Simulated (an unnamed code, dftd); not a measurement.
Reaction: BNH2F (SMILES [B](N)F, doublet) → BNH2F (SMILES [NH]BF, doublet)
Each species at its own B3LYP-D3(BJ)/def2-TZVP minimum (unnamed code), one conformer.

Property: isomerisation energy (enthalpy at 298 K, B3LYP-D3(BJ) rigid-rotor harmonic-oscillator terms), in kcal/mol. UHF or UKS for unpaired electrons; spin-orbit terms are left out. Correlated methods leave the cores frozen. Rows without X2C or -DK are non-relativistic. CBS(X,Y): correlation extrapolated as X^-3, Hartree-Fock from the larger set. A bracket is a step between two methods taken in the basis named. The functionals are non-relativistic, so their misses hold any scalar relativity. Double hybrids freeze cores in their MP2 part. '+ core + X2C': CCSD(T) terms for core correlation (cc-pwCVTZ) and scalar relativity (cc-pVTZ-DK).

```tsv
level	program	isomerisation energy (kcal/mol)	difference against the last row
B3LYP-D3(BJ)/def2-TZVPD	unnamed code + dftd3	9.5	-2.2
CAM-B3LYP-D3(BJ)/def2-TZVPD	unnamed code + dftd3	10.1	-1.6
wB97M-V/def2-TZVPD	unnamed code	9.6	-2.1
B2PLYP-D4/def2-TZVPD	unnamed code + dftd4	10.7	-1.0
CCSDT(Q)/cc-pVDZ	unnamed code	7.9	-3.8
CCSD(T)/CBS(cc-pVTZ,cc-pVQZ) + [CCSDT(Q) - CCSD(T)]/cc-pVDZ + core + X2C	unnamed code	11.7	0.0
```
